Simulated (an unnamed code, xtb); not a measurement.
One start relaxed at several levels (xtb for GFN2-xTB, else the unnamed code in def2-TZVP; the unnamed code runs restricted): [C3H9Ge]+ (intended: bonds 2 C–C, 1 C–Ge, 6 C–H, 3 Ge–H), torsions set: C1-C2-C3-H8 = -60 deg, C1-C2-Ge4-H11 = -60 deg.

```xyz
13

C     -1.4330    -0.1720     0.5260
C     -0.0495    -0.1289     0.1395
C      0.9188    -1.0136     0.7255
Ge     0.5118     1.1620    -1.2825
H     -1.7541    -1.1087     0.9844
H     -1.5421     0.6104     1.2946
H     -2.1045     0.1523    -0.2741
H      1.0335    -0.9297     1.8050
H      0.6885    -2.0488     0.4336
H      1.8869    -0.8568     0.2262
H     -0.2473     0.8202    -2.5128
H      0.1000     2.4645    -0.6880
H      1.9910     1.0490    -1.3779
```
Charge +1, spin multiplicity 1.

Bonds are judged by distance (1.2 times the sum of covalent radii, 1.32 for bridging hydrogen, 1.5 where pieces are held stiffly; atoms across a flat four-ring of two O, N, S or halogen bridges, and doubly bridged s-block atoms, are not joined).

| level | first stationary point | lowering from it (kcal/mol) | final structure | point group | C–C bonds (Å) | C–Ge bonds (Å) | C–H bonds (Å) | lowest mode (cm⁻¹) | rough cost (core-s, shared machine) |
|---|---|---|---|---|---|---|---|---|---|
| GFN2-xTB | minimum | 0.0 | same bonds | C1 | 1.437 | 2.002 | 1.089 to 1.102 | 67 | - |
| PBE | minimum | 0.0 | same bonds | C1 | 1.449 to 1.450 | 2.016 | 1.099 to 1.123 | 42 | 500 |
| PBE0 | minimum | 0.0 | same bonds | C1 | ? | ? | ? | 42 | 900 |

Problem. Estimate the withheld PBE0 entries.

Solution. 
- PBE0, C–C bonds (Å): 1.442 to 1.443
- PBE0, C–Ge bonds (Å): 2.011
- PBE0, C–H bonds (Å): 1.091 to 1.116
